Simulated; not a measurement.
Saddle point of CH6O2Si, singlet (CH₆O₂Si ([CH3][SiH]([OH])[OH]) → SiH₂O₂ ([OH][Si][OH]) + CH₄; bonds formed: C2–H3; bonds broken: Si1–C2, Si1–H3), PBE0-D4/def2-TZVP structure:

```xyz
10
angstrom
Si -0.5711 0.8866 -0.0101
C 0.7554 -0.6727 0.7192
H 0.2605 0.7546 1.2273
O -1.9055 -0.0655 -0.1429
O 0.2356 0.9920 -1.4564
H 0.2564 -1.3255 1.4328
H 0.7781 -1.1055 -0.2884
H 1.7773 -0.4442 1.0213
H -1.8063 -0.8808 -0.6433
H 0.2196 1.8610 -1.8595
```

Energies are electronic, without zero-point energy. Barriers and step energies count from the start structure reached by relaxing down the imaginary mode; all methods use the PBE0-D4 structures, on which another method's saddle can fall below an end. Computed with an electronic-structure code (basis: def2-TZVPP, with def2-QZVPP for the basis limit); correlated methods freeze the cores. B3LYP uses VWN-RPA correlation. Extrapolation: Hartree–Fock as exp(−7.88 √X), correlation as X^−2.97.

| method | barrier (kcal/mol) | step energy (kcal/mol) |
| --- | --- | --- |
| SPW92 | 73.90 | 32.64 |
| PBE-D4 | 76.00 | 27.43 |
| BLYP-D4 | 77.75 | 23.74 |
| r2SCAN-D4 | 82.18 | 32.95 |
| B97M-V | 83.26 | 29.61 |
| PBE0-D4 | 83.97 | 31.74 |
| B3LYP-D4 | ? | 27.67 |
| r2SCAN0-D4 | 87.69 | 34.90 |
| BHLYP-D4 | 93.56 | 31.95 |
| CAM-B3LYP-D4 | 89.02 | 29.93 |
| wB97X-V | 90.65 | 32.14 |
| wB97M-V | 87.74 | 28.40 |
| B2PLYP | 86.96 | 29.01 |
| PBE-QIDH | ? | 34.72 |
| RPA on PBE | 85.04 | 26.88 |
| HF | ? | 32.02 |
| MP2 | 89.16 | 32.74 |
| CCSD | 91.10 | 30.29 |
| CCSD(T) | 87.40 | 29.89 |

Question: Fill in the withheld barriers. (An estimate is asked for; the value comes from the calculation.)

Answer: The calculation gives: HF 107.26; B3LYP-D4 84.29; PBE-QIDH 90.09 kcal/mol. Each is the energy of the saddle less that of the start structure, by the same method.

For comparison, the barrier by CCSD(T) at an estimated basis limit (MP2 extrapolated from triple and quadruple zeta, plus CCSD(T) − MP2 in triple zeta) is 87.02 kcal/mol.

No T1 diagnostic of these runs exceeds 0.014. The restricted Hartree–Fock reference is unstable towards an unrestricted one at one or more of these structures.

Losses and insertions of silylenes and their heavier kin drive the gas-phase chemistry of silicon and germanium vapour deposition.

Labels in which every atom is bracketed show which atoms are joined, not bond orders.

For scale, one of the runs: CCSD(T)/def2-TZVPP, 219 basis functions, launched by `dft run in.yaml --threads 4 --pin off --events-out ev --progress --plain --max-ram 9574MiB`. Time: 66 s of wall clock on 4 CPU threads of an Arm Neoverse V1; the host was shared. Peak host memory: 3.4 GiB.
